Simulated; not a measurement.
The numbers below are computed, except where a source is named.
All-electron atom: the mercury ion Hg2+ in [Xe] 4f14 5d10 (the NIST ground configuration). Code: a radial shooting solver on a logarithmic mesh with Libxc functionals. Model: Dirac Kohn-Sham, LDA (Slater exchange, Perdew-Wang correlation), spin-unpolarised, spherical densities, point nucleus.

Spin-orbit splittings of the eigenvalues, e(l+1/2) - e(l-1/2), with zeta = 2 splitting/(2l+1) and mean radii in bohr:

| shell | occ. | splitting (eV) | zeta (eV) | <r> j=l-1/2 | <r> j=l+1/2 |
|---|---|---|---|---|---|
| 2p | 6 | 1946 | 1297 | 0.05694 | 0.06561 |
| 3p | 6 | 431.0 | 287.3 | 0.1705 | 0.1864 |
| 3d | 10 | 92.39 | 36.96 | 0.1622 | 0.1670 |
| 4p | 6 | 104.3 | 69.54 | 0.4012 | 0.4357 |
| 4d | 10 | 19.45 | 7.778 | 0.4427 | 0.4539 |
| 4f | 14 | 4.197 | 1.199 | 0.4793 | 0.4861 |
| 5p | 6 | 18.47 | 12.31 | 0.9707 | 1.068 |
| 5d | 10 | 1.937 | 0.7746 | 1.413 | 1.467 |
| 6p | 0 | 1.792 | 1.194 | 2.803 | 3.065 |

Cost: the calculation behind this took 0.25 s (wall time) on one thread (processor not recorded).
